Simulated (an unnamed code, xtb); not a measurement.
Two isomers of C4H4BBrS

Structure X: `Bc1sccc1Br`, a singlet. Structure Y: `Bc1cc(Br)cs1`, a singlet. Both are isolated molecules in the gas phase, relaxed with B3LYP/def2-SVP; the shapes shown needn't be the lowest conformers.

X (Å):

```xyz
11

C    -0.9364    0.4767    0.6691
C     1.3597   -0.0675   -0.2075
C     0.5297    0.4121   -1.2001
C    -0.7597    0.7153   -0.6967
B    -2.1346    0.6607    1.5896
Br   -2.1115    1.3926   -1.8331
S     0.5752   -0.1451    1.3119
H    -2.0397    0.3780    2.7585
H    -3.1732    1.0862    1.1558
H     2.3997   -0.3761   -0.3168
H     0.8250    0.5426   -2.2409
```

Y (Å):

```tsv
atom	x (Å)	y (Å)	z (Å)
C	-1.1109	0.3521	0.5365
C	0.0059	1.1502	0.2988
C	0.7634	0.7329	-0.8206
C	0.2390	-0.3819	-1.4485
B	-2.1588	0.4788	1.6347
Br	2.3380	1.6086	-1.4052
S	-1.1861	-0.9209	-0.6660
H	-2.0606	1.3736	2.4379
H	-3.0770	-0.2998	1.7076
H	0.2622	2.0093	0.9198
H	0.6380	-0.8895	-2.3258
```

Energies in hartree; the thermal terms are from GFN2-xTB frequencies at re-optimised GFN2-xTB minima (ideal gas, soft modes damped towards free rotors, one conformer each, 298.15 K, 1 atm) and include the zero-point energy:

```
                               X            Y
E, CCSD(T)/def2-SVP  −3148.868802  −3148.868373
    E, MP2/def2-SVP  −3148.791537  −3148.790580
  E, MP2/def2-TZVPP  −3149.659739  −3149.658793
  zero-point energy      0.065930      0.065785
       H(298 K) − E      0.074151      0.074065
       G(298 K) − E      0.033206      0.032935
```

Task: Correct the CCSD(T) difference for the basis set by the MP2 change, then work out ΔE, ΔE₀, ΔH and ΔG for X → Y in kcal/mol (1 Eh = 627.51 kcal/mol) and the equilibrium ratio [Y]/[X].

Result: 1. Differences Y − X: CCSD(T) +0.000429, MP2 in the small set +0.000957, MP2 in the large set +0.000946 Eh.
2. ΔE = +0.000429 + (+0.000946 − (+0.000957)) = +0.000418 Eh = +0.26 kcal/mol.
3. ΔE₀ = ΔE + ΔZPE = +0.000418 + (−0.000145) Eh = +0.17 kcal/mol.
4. ΔH = ΔE + (−0.000086) Eh = +0.21 kcal/mol.
5. ΔG = ΔE + (−0.000271) Eh = +0.09 kcal/mol, so ΔS = (ΔH − ΔG)/T = +1.6 J/(mol K).
6. kT = 0.9442 mEh, so K = [Y]/[X] = exp(−ΔG/kT) = exp(−0.16) ≈ 0.86.

The two are too close for this level to say which is favoured. An error of 1 kcal/mol in ΔG would change K by a factor of 5.4. Mirror images and further conformers aren't counted.

As drawn, both hold the same kinds of bond in the same numbers.

Other levels gave ΔE = +0.7 (GFN2-xTB); +0.4 (HF/STO-3G, GFN2-xTB geometries); +0.6 (r2SCAN-D4/def2-SVP, GFN2-xTB geometries); 0.0 (B3LYP/def2-SVP); −0.7 (HF/def2-SVP); +0.6 (MP2/def2-SVP); +0.3 (CCSD(T)/def2-SVP) kcal/mol. The correlated steps freeze 19 core orbitals; the filled d shell of Br is correlated, in a basis made for valence electrons. Programs: unnamed code, xtb 6.7.1.

Wall times with 11 atoms in the input: unnamed code (10 runs), 1.1 s to 1.7 min each. They ran on 2 threads of AMD EPYC (Zen 3). The times give a sense of scale. The hosts were shared, so the times are rough. The unnamed code was a development build.
